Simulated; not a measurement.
Values are calculated unless marked as measured or tabulated.
Gd+, configuration [Xe] 4f7 5d1 6s1. Code: a radial shooting solver on a logarithmic mesh with Libxc functionals. Model: scalar-relativistic Kohn-Sham, TASK exchange with Perdew-Wang LDA correlation, spin-polarised, spherical densities, finite nucleus; open shells are filled with parallel spins first (spin-orbit coupling, left out, can overturn this in heavy ions); meta-GGA in the generalised Kohn-Sham scheme; Fermi nuclear charge, rms radius 5.1569 fm.

Local quantities along the radius. ELF = 1/(1 + alpha^2) is the electron localisation function; alpha = (tau - tau_W)/tau_unif compares the Pauli kinetic energy density with that of the uniform gas (summed over spins). tau is taken from the large components.

```
   r/bohr * ELF (the largest magnitude, 0.999, reaches the edge; | marks zero)
 0.001701 |                                                      *
 0.002306 |                                                      *
  0.00315 |                                                      *
 0.004304 |                                                      *
  0.00588 |                                                      *
 0.007968 |                                                      *
  0.01089 |                                                     *
  0.01487 |                                                  *
  0.02016 |                                     *
  0.02754 |                    *
  0.03762 |                   *
  0.05098 |                                  *
  0.06965 |                                        *
  0.09515 |                           *
     0.13 |                  *
   0.1762 |                                   *
   0.2407 |                                      *
   0.3288 |             *
   0.4456 |                            *
   0.6088 |                                       *
   0.8317 |                       *
    1.127 |                     *
     1.54 |                                  *
    2.104 |                       *
    2.874 |           *
    3.895 |                          *
    5.321 |                         *
     7.27 |   *
    9.853 *
```

On this mesh the ELF has minima near r = 0.032, 0.13, 0.33, 0.97, 2.9 bohr, which separate the shells, and maxima near 0.070 (0.74), 0.21 (0.74), 0.61 (0.72), 1.5 (0.63), 4.6 (0.56).

Cost: the run behind this took 0.47 s on one thread of Arm Neoverse N1. The host was shared with other jobs.
